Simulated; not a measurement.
Reactions of CH₇AlSi, SMILES `[CH3][AlH][SiH3]`.

Calculated with an electronic-structure code (gas phase, PBE0-D4/def2-TZVP geometries, no zero-point term in ΔE). CCSD(T)/CBS is the MP2 limit (def2-TZVPP, def2-QZVPP) plus CCSD(T) − MP2 in def2-TZVPP, frozen cores. This one scheme is used for every species. One conformer a species, not always the lowest.

Question: Order these by ΔE at CCSD(T)/CBS, lowest first. (Best estimate.)
A. `[CH3][AlH][SiH3]` + `FC1N[SiH2]1` → `CN1[SiH2]C1F` + `[AlH2][SiH3]`
B. `[CH3][AlH][SiH3]` + PH₃ → `[SiH3][AlH][PH2]` + CH₄
C. `[CH3][AlH][SiH3]` + `O[SiH2]O` → `[CH3][AlH][O][SiH2]O` + SiH₄
D. `[CH3][AlH][SiH3]` + H₂ → `[CH3][AlH2]` + SiH₄

Answer: C (-164.2 kJ/mol), B (-60.6 kJ/mol), D (-13.4 kJ/mol), A (+67.8 kJ/mol).

Largest T1 diagnostic: 0.014, for `[SiH3][AlH][PH2]`.

Wall-clock times of runs on species here: PBE0-D4/def2-TZVP vibrational analysis (11 runs), 0.15 s to 2.3 min each. They ran on 2 to 4 threads of Arm Neoverse V1 or Arm Neoverse V2 (where recorded). Some shared hosts; development build.
